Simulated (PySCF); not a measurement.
[PtH(CO)3]-: computed shieldings and shifts

[PtH(CO)3]-, [C3HO3Pt]-, point group Cs.

Geometry:
| atom | x (Å) | y (Å) | z (Å) |
| --- | --- | --- | --- |
| Pt1 | 0.031 | -0.013 | 0.078 |
| H2 | 0.085 | -0.021 | 1.755 |
| C3 | 1.919 | 0.006 | -0.310 |
| O4 | 3.069 | 0.017 | -0.446 |
| C5 | -0.950 | 1.615 | -0.236 |
| O6 | -1.554 | 2.598 | -0.338 |
| C7 | -0.934 | -1.649 | -0.241 |
| O8 | -1.527 | -2.638 | -0.347 |

Total charge -1.

GIAO calculations in PySCF on the PBE0-D3(BJ)/def2-SVP structure: isolated species, scalar relativity only through the core potential, equivalent atoms averaged; basis pcSseg-1 (def2-TZVP on Pt).

(1) Give the isotropic shieldings (ppm) with KT2, PBE0.

(2) And the chemical shifts, against references computed in the same way?

(3) Which part of the shielding of O4/O6/O8 depends on the functional?

## Answers

(1) 
| atoms | environment | KT2 | PBE0 |
| --- | --- | --- | --- |
| O4/O6/O8 | oxygen bonded to C | -60.6 | -74.2 |
| C3/C5/C7 | carbon bonded to O, Pt | -17.5 | -38.0 |
| H2 | hydrogen on a Pt bonded to 3 C | 32.81 | 32.97 |
| HOMO–LUMO gap (eV) | – | 3.10 | 4.79 |

(2) 
```tsv
atoms	nucleus, reference	KT2	PBE0
O4/O6/O8	17O, H2O	391.3	408.8
C3/C5/C7	13C, TMS	200.7	222.4
H2	1H, TMS	-1.63	-1.71
```

(3) Diamagnetic: KT2 405, PBE0 403 ppm; paramagnetic: KT2 -466, PBE0 -478 ppm. The diamagnetic part, set mainly by inner electrons, hardly moves; the paramagnetic part goes with low-lying magnetically allowed excitations and carries the spread.

Pt is described by an effective core potential, so it has no shielding of its own here; spin–orbit effects on the atoms bonded to it, which can be large, are absent, and the values of these neighbours are rough. Unscaled 17O shifts of doubly bonded oxygen tend to come out too high, by tens of ppm or more. Experimental scales use liquid or dissolved standards, which lie at an offset from isolated H2O (liquid H2O: subtract about 36 ppm).

Wall time of the runs with 8 atoms in the input: KT2/pcSseg-1 Pt:def2-TZVP NMR shielding, 19 s; PBE0/pcSseg-1 Pt:def2-TZVP NMR shielding, 20 s. They ran on one thread of Arm Neoverse V2. This isn't a like-for-like benchmark. The hosts were shared with other jobs, which can slow a run.
